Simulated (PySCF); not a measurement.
PySCF job for Al(H)2(PH2) (AlH4P), SMILES [AlH2][PH2], B3LYP/def2-TZVPD. The structure is a stationary point at PBE-D3(BJ)/def2-TZVP.

```python
import numpy as np
from pyscf import gto, scf, dft, lo
from pyscf.data import radii
from pyscf.prop.polarizability import rks as pol

mol = gto.M(
    atom='''
    Al    1.19758333   -0.01054931   -0.00000000
    H     1.98357047    0.01483280   -1.38920548
    H     1.98357048    0.01483281    1.38920549
    P    -1.13328769    0.11942899   -0.00000000
    H    -1.26820448   -0.84197977   -1.05134105
    H    -1.26820448   -0.84197977    1.05134106
    ''',
    basis='def2-TZVPD',
    charge=0,
    spin=0,
    symmetry=True,
    max_memory=1600,
    verbose=4,
)
mf = dft.RKS(mol, xc='b3lyp').density_fit(auxbasis='def2-universal-jkfit')
mf.grids.level = 3
mf.conv_tol = 1e-10
mf.max_cycle = 100
mf.kernel()
mf.analyze()

# [left out here: the lines that compute and print the populations, bond orders and multipoles]
```

It prints:

```
PySCF version 2.14.0

[INPUT] verbose = 4
[INPUT] num. atoms = 6
[INPUT] num. electrons = 32
[INPUT] charge = 0
[INPUT] spin (= nelec alpha-beta = 2S) = 0
[INPUT] symmetry True subgroup None
[INPUT] Mole.unit = angstrom
[INPUT] Symbol           X                Y                Z      unit          X                Y                Z       unit  Magmom
[INPUT]  1 Al     1.197583330000  -0.010549310000   0.000000000000 AA    2.263104505045  -0.019935306703   0.000000000000 Bohr   0.0
[INPUT]  2 H      1.983570470000   0.014832800000  -1.389205480000 AA    3.748404937075   0.028029929660  -2.625217887945 Bohr   0.0
[INPUT]  3 H      1.983570480000   0.014832810000   1.389205490000 AA    3.748404955972   0.028029948558   2.625217906842 Bohr   0.0
[INPUT]  4 P     -1.133287690000   0.119428990000   0.000000000000 AA   -2.141603354441   0.225688082433   0.000000000000 Bohr   0.0
[INPUT]  5 H     -1.268204480000  -0.841979770000  -1.051341050000 AA   -2.396559137146  -1.591111167724  -1.986746648013 Bohr   0.0
[INPUT]  6 H     -1.268204480000  -0.841979770000   1.051341060000 AA   -2.396559137146  -1.591111167724   1.986746666910 Bohr   0.0

nuclear repulsion = 74.4769868376778
point group symmetry = Cs
symmetry origin: [-4.13377599e-09 -6.49593355e-09  1.18107882e-09]
symmetry axis x: [ 1.00000000e+00 -2.83844754e-10  4.90288556e-10]
symmetry axis y: [-2.83844755e-10 -1.00000000e+00  1.26683222e-09]
symmetry axis z: [-4.90288556e-10  1.26683214e-09  1.00000000e+00]
num. orbitals of irrep A' = 76
num. orbitals of irrep A" = 46
number of shells = 50
number of NR pGTOs = 182
number of NR cGTOs = 122
basis = def2-TZVPD
ecp = {}


[settings echo left out]
init E= -586.014386033335
HOMO (A') = -0.276346964522642  LUMO (A') = -0.0850496224640089  gap/eV = 5.20547
cycle= 1 E= -586.225822944545  delta_E= -0.211  |g|= 0.202  |ddm|= 1.69
HOMO (A') = -0.238972887704145  LUMO (A') = -0.073929802422084  gap/eV = 4.49105
[...]
MO #19 (A" #5), energy= -0.00262013696199581 occ= 0
MO #20 (A' #15), energy= 0.00227402543909427 occ= 0
MO #21 (A' #16), energy= 0.0189351841767298 occ= 0
MO #22 (A" #6), energy= 0.0503041700139129 occ= 0
MO #23 (A' #17), energy= 0.05469400762309 occ= 0
MO #24 (A' #18), energy= 0.0664443622037183 occ= 0
MO #25 (A" #7), energy= 0.0732700787854874 occ= 0
MO #26 (A' #19), energy= 0.0792853933326446 occ= 0
MO #27 (A" #8), energy= 0.0810924715318974 occ= 0
MO #28 (A" #9), energy= 0.0881818642438314 occ= 0
MO #29 (A' #20), energy= 0.0919922750806196 occ= 0
MO #30 (A' #21), energy= 0.0957276561663642 occ= 0
MO #31 (A' #22), energy= 0.127173478789212 occ= 0
MO #32 (A' #23), energy= 0.142274899275764 occ= 0
MO #33 (A' #24), energy= 0.166222318278465 occ= 0
MO #34 (A' #25), energy= 0.173034733882134 occ= 0
MO #35 (A" #10), energy= 0.1762717353893 occ= 0
MO #36 (A" #11), energy= 0.194578975893986 occ= 0
MO #37 (A' #26), energy= 0.211559671444348 occ= 0
MO #38 (A" #12), energy= 0.218498657989786 occ= 0
MO #39 (A' #27), energy= 0.232816760767195 occ= 0
MO #40 (A" #13), energy= 0.234653699639866 occ= 0
MO #41 (A' #28), energy= 0.256209644023144 occ= 0
MO #42 (A" #14), energy= 0.259848482253974 occ= 0
MO #43 (A" #15), energy= 0.273470577435964 occ= 0
MO #44 (A' #29), energy= 0.273557216341295 occ= 0
MO #45 (A' #30), energy= 0.284399502191866 occ= 0
MO #46 (A' #31), energy= 0.285640219727713 occ= 0
MO #47 (A" #16), energy= 0.29222213658775 occ= 0
MO #48 (A' #32), energy= 0.299984741031066 occ= 0
MO #49 (A' #33), energy= 0.314400085112794 occ= 0
MO #50 (A" #17), energy= 0.322843343799679 occ= 0
MO #51 (A' #34), energy= 0.36295829768695 occ= 0
MO #52 (A" #18), energy= 0.396500943963529 occ= 0
MO #53 (A' #35), energy= 0.397996868259119 occ= 0
MO #54 (A' #36), energy= 0.43199366149259 occ= 0
MO #55 (A' #37), energy= 0.434482692610341 occ= 0
MO #56 (A" #19), energy= 0.434954038800806 occ= 0
MO #57 (A' #38), energy= 0.467310277727224 occ= 0
MO #58 (A" #20), energy= 0.48171397918532 occ= 0
MO #59 (A' #39), energy= 0.501825520941894 occ= 0
MO #60 (A" #21), energy= 0.511300315740215 occ= 0
MO #61 (A' #40), energy= 0.514346688841511 occ= 0
MO #62 (A' #41), energy= 0.58235170681951 occ= 0
MO #63 (A" #22), energy= 0.583308983727765 occ= 0
MO #64 (A' #42), energy= 0.59377829643537 occ= 0
MO #65 (A" #23), energy= 0.631053500682604 occ= 0
MO #66 (A' #43), energy= 0.661659474597826 occ= 0
MO #67 (A" #24), energy= 0.7156306617602 occ= 0
MO #68 (A' #44), energy= 0.785378544111751 occ= 0
MO #69 (A' #45), energy= 0.815960279279757 occ= 0
MO #70 (A' #46), energy= 0.827886568472806 occ= 0
MO #71 (A" #25), energy= 0.828246486129615 occ= 0
MO #72 (A" #26), energy= 0.849447995963104 occ= 0
MO #73 (A' #47), energy= 0.869331093320655 occ= 0
MO #74 (A" #27), energy= 0.874309647371016 occ= 0
MO #75 (A' #48), energy= 0.912777113562955 occ= 0
MO #76 (A" #28), energy= 0.919966280726891 occ= 0
MO #77 (A' #49), energy= 0.951275574714014 occ= 0
MO #78 (A" #29), energy= 0.953637959056984 occ= 0
MO #79 (A' #50), energy= 0.96710001664416 occ= 0
MO #80 (A' #51), energy= 1.09284342806162 occ= 0
MO #81 (A" #30), energy= 1.27516570863014 occ= 0
MO #82 (A" #31), energy= 1.30830181883898 occ= 0
MO #83 (A' #52), energy= 1.35100646761568 occ= 0
MO #84 (A' #53), energy= 1.36139553281731 occ= 0
MO #85 (A' #54), energy= 1.36609544082952 occ= 0
MO #86 (A" #32), energy= 1.37867617758161 occ= 0
MO #87 (A' #55), energy= 1.43340722734322 occ= 0
MO #88 (A' #56), energy= 1.45183249935193 occ= 0
MO #89 (A" #33), energy= 1.48252120677181 occ= 0
MO #90 (A' #57), energy= 1.5988123998031 occ= 0
MO #91 (A' #58), energy= 1.61866897751913 occ= 0
MO #92 (A" #34), energy= 1.64169488421162 occ= 0
MO #93 (A' #59), energy= 1.721791657566 occ= 0
MO #94 (A' #60), energy= 1.75096564960308 occ= 0
MO #95 (A" #35), energy= 1.78754442312104 occ= 0
MO #96 (A' #61), energy= 1.81802610415281 occ= 0
MO #97 (A" #36), energy= 1.85079355042914 occ= 0
MO #98 (A" #37), energy= 1.91664637884745 occ= 0
MO #99 (A' #62), energy= 1.9421156816269 occ= 0
MO #100 (A' #63), energy= 1.98369225644361 occ= 0
MO #101 (A" #38), energy= 2.05217445095014 occ= 0
MO #102 (A' #64), energy= 2.06852067496741 occ= 0
MO #103 (A" #39), energy= 2.14044085045923 occ= 0
MO #104 (A' #65), energy= 2.16164174588959 occ= 0
MO #105 (A' #66), energy= 2.17342038786489 occ= 0
MO #106 (A" #40), energy= 2.25955476919683 occ= 0
MO #107 (A" #41), energy= 2.35075438561763 occ= 0
MO #108 (A' #67), energy= 2.50313435449815 occ= 0
MO #109 (A' #68), energy= 2.58018262709075 occ= 0
MO #110 (A" #42), energy= 2.73681869664777 occ= 0
MO #111 (A' #69), energy= 2.8066610265175 occ= 0
MO #112 (A' #70), energy= 2.85903343089946 occ= 0
MO #113 (A" #43), energy= 2.88129444859262 occ= 0
MO #114 (A" #44), energy= 2.90631250222563 occ= 0
MO #115 (A' #71), energy= 7.33916028981636 occ= 0
MO #116 (A' #72), energy= 7.40013406318612 occ= 0
MO #117 (A" #45), energy= 7.43411731137625 occ= 0
MO #118 (A' #73), energy= 7.7054323491889 occ= 0
MO #119 (A' #74), energy= 9.1770863812965 occ= 0
MO #120 (A" #46), energy= 9.38621555647657 occ= 0
MO #121 (A' #75), energy= 9.4948492792841 occ= 0
MO #122 (A' #76), energy= 14.31630690764 occ= 0
 ** Mulliken pop on meta-lowdin orthogonal AOs  **
 ** Mulliken pop  **
pop of  0 Al 1s           1.99998
pop of  0 Al 2s           1.99955
pop of  0 Al 3s           1.02111
pop of  0 Al 4s           0.00519
pop of  0 Al 5s           0.00015
pop of  0 Al 6s           0.00013
pop of  0 Al 2px          1.99981
pop of  0 Al 2py          1.99972
pop of  0 Al 2pz          1.99982
pop of  0 Al 3px          0.60327
pop of  0 Al 3py          0.09732
pop of  0 Al 3pz          0.76471
pop of  0 Al 4px          0.00891
pop of  0 Al 4py          0.00060
pop of  0 Al 4pz          0.00784
pop of  0 Al 5px          0.00065
pop of  0 Al 5py          0.00012
pop of  0 Al 5pz          0.00063
pop of  0 Al 6px          0.00025
pop of  0 Al 6py          0.00008
pop of  0 Al 6pz          0.00023
pop of  0 Al 3dxy         0.00330
pop of  0 Al 3dyz         0.00017
pop of  0 Al 3dz^2        0.00552
pop of  0 Al 3dxz         0.00482
pop of  0 Al 3dx2-y2      0.00376
pop of  0 Al 4dxy         0.00009
pop of  0 Al 4dyz         0.00002
pop of  0 Al 4dz^2        0.00046
pop of  0 Al 4dxz         0.00097
pop of  0 Al 4dx2-y2      0.00012
pop of  0 Al 5dxy         0.00035
pop of  0 Al 5dyz         0.00001
pop of  0 Al 5dz^2        0.00068
pop of  0 Al 5dxz         0.00189
pop of  0 Al 5dx2-y2      0.00028
pop of  0 Al 4f-3         0.00026
pop of  0 Al 4f-2         0.00016
pop of  0 Al 4f-1         0.00000
pop of  0 Al 4f+0         0.00006
pop of  0 Al 4f+1         0.00095
pop of  0 Al 4f+2         0.00014
pop of  0 Al 4f+3         0.00026
pop of  1 H 1s            1.13672
pop of  1 H 2s            0.00099
pop of  1 H 3s            0.00065
pop of  1 H 2px           0.00099
pop of  1 H 2py           0.00004
pop of  1 H 2pz           0.00206
pop of  1 H 3px           0.00079
pop of  1 H 3py           0.00007
pop of  1 H 3pz           0.00060
pop of  2 H 1s            1.13672
pop of  2 H 2s            0.00099
pop of  2 H 3s            0.00065
pop of  2 H 2px           0.00099
pop of  2 H 2py           0.00004
pop of  2 H 2pz           0.00206
pop of  2 H 3px           0.00079
pop of  2 H 3py           0.00007
pop of  2 H 3pz           0.00060
pop of  3 P 1s            1.99997
pop of  3 P 2s            1.99807
pop of  3 P 3s            1.59056
pop of  3 P 4s            0.00341
pop of  3 P 5s            0.00131
pop of  3 P 6s            0.00047
pop of  3 P 2px           1.99983
pop of  3 P 2py           1.99983
pop of  3 P 2pz           1.99980
pop of  3 P 3px           1.35577
pop of  3 P 3py           1.30078
pop of  3 P 3pz           0.91835
pop of  3 P 4px           0.00238
pop of  3 P 4py           0.00236
pop of  3 P 4pz           0.00720
pop of  3 P 5px           0.00043
pop of  3 P 5py           0.00030
pop of  3 P 5pz           0.00067
pop of  3 P 6px           0.00011
pop of  3 P 6py           0.00014
pop of  3 P 6pz           0.00011
pop of  3 P 3dxy          0.00314
pop of  3 P 3dyz          0.01268
pop of  3 P 3dz^2         0.00307
pop of  3 P 3dxz          0.00021
pop of  3 P 3dx2-y2       0.00968
pop of  3 P 4dxy          0.00024
pop of  3 P 4dyz          0.00142
pop of  3 P 4dz^2         0.00045
pop of  3 P 4dxz          0.00090
pop of  3 P 4dx2-y2       0.00027
pop of  3 P 5dxy          0.00016
pop of  3 P 5dyz          0.00013
pop of  3 P 5dz^2         0.00002
pop of  3 P 5dxz          0.00006
pop of  3 P 5dx2-y2       0.00005
pop of  3 P 4f-3          0.00006
pop of  3 P 4f-2          0.00000
pop of  3 P 4f-1          0.00085
pop of  3 P 4f+0          0.00001
pop of  3 P 4f+1          0.00024
pop of  3 P 4f+2          0.00005
pop of  3 P 4f+3          0.00033
pop of  4 H 1s            0.97054
pop of  4 H 2s            0.00409
pop of  4 H 3s            0.00107
pop of  4 H 2px           0.00089
pop of  4 H 2py           0.00155
pop of  4 H 2pz           0.00185
pop of  4 H 3px           0.00056
pop of  4 H 3py           0.00088
pop of  4 H 3pz           0.00058
pop of  5 H 1s            0.97054
pop of  5 H 2s            0.00409
pop of  5 H 3s            0.00107
pop of  5 H 2px           0.00089
pop of  5 H 2py           0.00155
pop of  5 H 2pz           0.00185
pop of  5 H 3px           0.00056
pop of  5 H 3py           0.00088
pop of  5 H 3pz           0.00058
 [note: PySCF takes these on meta-Lowdin orbitals]
 ** Mulliken atomic charges  **
charge of    0Al =      0.46568
charge of    1H =     -0.14291
charge of    2H =     -0.14291
charge of    3P =     -0.21585
charge of    4H =      0.01799
charge of    5H =      0.01799
Dipole moment(X, Y, Z, Debye):  0.24617, -0.53959,  0.00000
Mulliken charges [ 0.3216 -0.1001 -0.1001 -0.2039  0.0413  0.0413] spin [0. 0. 0. 0. 0. 0.]
lowdin charges [ 0.3311 -0.1778 -0.1778  0.4275 -0.2014 -0.2014] spin [0. 0. 0. 0. 0. 0.]
meta_lowdin charges [ 0.4657 -0.1429 -0.1429 -0.2158  0.018   0.018 ] spin [0. 0. 0. 0. 0. 0.]
IAO charges [ 0.6038 -0.2034 -0.2034 -0.1863 -0.0054 -0.0054] spin [0. 0. 0. 0. 0. 0.]
bond order Al1-H2: Mayer 0.904, Wiberg (Lowdin) 0.960
bond order Al1-H3: Mayer 0.904, Wiberg (Lowdin) 0.960
bond order H2-H3: Mayer 0.022, Wiberg (Lowdin) 0.127
bond order Al1-P4: Mayer 1.058, Wiberg (Lowdin) 1.321
bond order H2-P4: Mayer 0.032, Wiberg (Lowdin) 0.143
bond order H3-P4: Mayer 0.032, Wiberg (Lowdin) 0.143
bond order Al1-H5: Mayer 0.045, Wiberg (Lowdin) 0.229
bond order P4-H5: Mayer 0.965, Wiberg (Lowdin) 1.213
bond order Al1-H6: Mayer 0.045, Wiberg (Lowdin) 0.229
bond order P4-H6: Mayer 0.965, Wiberg (Lowdin) 1.213
bond order H5-H6: Mayer 0.005, Wiberg (Lowdin) 0.171
dipole / D [ 0.2462 -0.5396  0.    ] traceless quadrupole (Buckingham) / D A [[-4.3798  1.5667  0.    ]
 [ 1.5667  5.5702 -0.    ]
 [ 0.     -0.     -1.1905]]
ESP charges [ 0.7155 -0.2567 -0.2567 -0.2869  0.0424  0.0424]
Isotropic polarizability 62.4450557335
Polarizability anisotropy 24.6313177768
 [note: in bohr^3; PySCF takes this from the diagonal elements only, leaving out xy = -1.31, so the full anisotropy is slightly larger]
```

The run converged.
